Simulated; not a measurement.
Results of a calculation; reference values are marked as such.
Species: Np V. Configuration: [Rn] 5f3.

Level of theory: scalar-relativistic Kohn-Sham, BLYP, spin-unpolarised, spherical densities, finite nucleus; Fermi nuclear charge, rms radius 5.7436 fm (a radial shooting solver on a logarithmic mesh with Libxc functionals).

Energy parts (eV):
| part | energy |
|---|---|
| total | -782244.25 |
| kinetic | 922893.72 |
| electron-nucleus | -1979157.84 |
| Hartree | 287106.04 |
| exchange-correlation | -13086.17 |

Orbitals (lengths in bohr, moments of r in powers of bohr):
orbital  occ.  eigenvalue (eV)       <r^4>      <r^2>      <r>   <1/r>
1s          2        -119073.6   1.850e-07  0.0002540  0.01344   125.0
2s          2        -22392.19  0.00002520   0.003789  0.05640   29.47
2p          6        -18554.49  0.00002316   0.003405  0.05269   24.49
3s          2        -5704.615   0.0008881    0.02426   0.1455   10.86
3p          6        -4641.525    0.001066    0.02611   0.1500   9.458
3d         10        -3730.990   0.0008245    0.02176   0.1365   8.765
4s          2        -1493.022     0.01785     0.1118   0.3148   4.743
4p          6        -1145.683     0.02490     0.1308   0.3394   4.163
4d         10        -800.3162     0.03120     0.1425   0.3520   3.761
4f         14        -436.1878     0.03534     0.1410   0.3473   3.419
5s          2        -364.5784      0.3166     0.4757   0.6525   2.149
5p          6        -256.3174      0.5215     0.6050   0.7344   1.853
5d         10        -143.2998       1.049     0.8355   0.8582   1.543
6s          2         -86.6468       6.911      2.213    1.410  0.9366
6p          6         -59.3215       14.86      3.215    1.697  0.7620
5f          3         -41.2559       7.003      1.937    1.275   1.026

The highest occupied level is 5f at -41.256 eV. For comparison, the ionisation energy in NIST's Atomic Spectra Database is 48 eV (theoretical). In exact Kohn-Sham theory the highest level is minus the ionisation energy, but local and semilocal functionals leave it too shallow, through self-interaction and a potential that decays too fast; potentials with the right tail come closer.

Beside tabulated values, note that spin-unpolarised runs miss the spin-polarisation part of the exchange energy of open shells, and scalar-relativistic runs lack spin-orbit coupling.

Timing: the run behind this took 0.18 s of wall time on one thread (processor not recorded).
